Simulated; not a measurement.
Reaction (formal exchange of groups at the Si–N bond): `BN[SiH]1CN1` + GeH₄ → `[GeH3][SiH]1CN1` + `BN`

Computed with an electronic-structure code on PBE0-D4/def2-TZVP structures; ΔE is electronic, products minus reactants. CCSD(T)/CBS adds triple-zeta CCSD(T) − MP2 to the extrapolated MP2 energy (def2 sets, frozen cores). This one scheme is used for every species. Functionals use def2-TZVPP. For Ge outer-core shells are correlated without core-valence functions, which leaves a few kJ/mol of doubt a bond. Scalar relativity is left out up to krypton. Each species was taken in one conformer, which may not be the lowest.

Q: Is it downhill or uphill in electronic energy at CCSD(T)/CBS, and by how much? (Best estimate.)

A: The calculation gave: Uphill: ΔE = +36.0 kJ/mol.

Q: What do these levels give: PBE-D4, ωB97X-V, HF/def2-TZVPP, HF/def2-QZVPP, HF/CBS(def2), MP2/CBS(def2)? (An estimate is asked.)

A: The calculation gave: PBE-D4 18.5, ωB97X-V 38.1, HF/def2-TZVPP 56.9, HF/def2-QZVPP 59.0, HF/CBS(def2) 59.3, MP2/CBS(def2) 39.3 kJ/mol.

Largest T1 diagnostic among the species: 0.013.

From PBE to PBE0 (25 % exact exchange), in def2-TZVPP and without D4, ΔE moves by +7.6 kJ/mol. In def2-TZVPP, CCSD(T) changes the Hartree–Fock value by −20.3 kJ/mol (the triples alone add −2.9 kJ/mol) and MP2 changes it by −17.1 kJ/mol.

Wall times of runs on species here (5 to 12 atoms): PBE-D4/def2-TZVPP single point (4 runs), 0.7 to 2.8 s each; CCSD(T)/def2-TZVPP single point (4 runs), 2.1 s to 3 min each. They ran on 2 to 4 threads of Arm Neoverse V1 (where recorded). Some hosts were shared with other jobs. The program was a development build.
